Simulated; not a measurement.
Cu(acac)(SMe2) (C7H13CuO2S), relaxed as a singlet with RKS PBE-D4/def2-SVP, starting from the GFN2-xTB geometry. Force threshold 0.03 eV/Å.

Start:

| atom | x (Å) | y (Å) | z (Å) |
| --- | --- | --- | --- |
| Cu1 | -0.722 | -0.517 | 0.109 |
| O2 | 0.511 | -0.767 | -1.320 |
| C3 | 1.730 | -0.541 | -1.061 |
| C4 | 2.690 | -0.782 | -2.206 |
| C5 | 2.268 | -0.099 | 0.151 |
| C6 | 1.593 | 0.192 | 1.340 |
| C7 | 2.420 | 0.666 | 2.516 |
| O8 | 0.347 | 0.109 | 1.553 |
| H9 | 3.715 | -0.551 | -1.937 |
| H10 | 2.621 | -1.825 | -2.510 |
| H11 | 2.390 | -0.173 | -3.056 |
| H12 | 3.339 | 0.034 | 0.171 |
| H13 | 3.479 | 0.703 | 2.284 |
| H14 | 2.255 | -0.004 | 3.358 |
| H15 | 2.079 | 1.656 | 2.815 |
| S16 | -2.911 | -0.831 | 0.071 |
| C17 | -3.326 | -0.163 | -1.575 |
| C18 | -3.489 | 0.568 | 1.089 |
| H19 | -2.856 | 0.805 | -1.709 |
| H20 | -4.406 | -0.085 | -1.661 |
| H21 | -2.940 | -0.865 | -2.304 |
| H22 | -2.997 | 1.482 | 0.774 |
| H23 | -4.568 | 0.652 | 0.991 |
| H24 | -3.222 | 0.339 | 2.115 |

Question: Estimate the energy that the relaxation releases and the steps that it takes.

Answer: 22.7 kJ/mol, in 6 steps; 15 s on 2 threads of AMD EPYC 7R13 on a shared host and a share (18 GiB) of an NVIDIA H100 80GB HBM3. No frequencies were taken in this run, so the end may be a saddle point.

Question: Does the start keep its bonding?

Answer: By distances, no bond broke or formed. The bond that changes most is Cu1–S16, from 2.21 to 2.15 Å (atoms count from 1).

Question: Predict the relaxed structure.

Answer: 
```xyz
24

Cu   -0.7626   -0.5146    0.1072
O     0.5896   -0.7838   -1.2893
C     1.8279   -0.5535   -1.0625
C     2.7559   -0.8058   -2.2376
C     2.3887   -0.0985    0.1590
C     1.6910    0.1800    1.3628
C     2.4835    0.6573    2.5669
O     0.4296    0.0726    1.5508
H     3.8150   -0.5777   -2.0160
H     2.6709   -1.8673   -2.5502
H     2.4245   -0.1966   -3.1038
H     3.4777    0.0490    0.1758
H     3.5702    0.7300    2.3750
H     2.3087   -0.0332    3.4177
H     2.1035    1.6500    2.8857
S    -2.9024   -0.7364    0.0481
C    -3.4456   -0.1555   -1.6013
C    -3.6038    0.5981    1.0879
H    -3.0606    0.8619   -1.8056
H    -4.5517   -0.1736   -1.6708
H    -3.0123   -0.8607   -2.3346
H    -3.2106    1.5851    0.7777
H    -4.7108    0.5862    1.0345
H    -3.2762    0.3869    2.1227
```
Bond lengths: 4 × C–C 1.42 to 1.52 Å; 2 × C–O 1.28 Å; 2 × C–S 1.83 Å; 2 × Cu–O 1.96 Å; 1 × Cu–S 2.15 Å; 13 × C–H 1.10 to 1.11 Å.
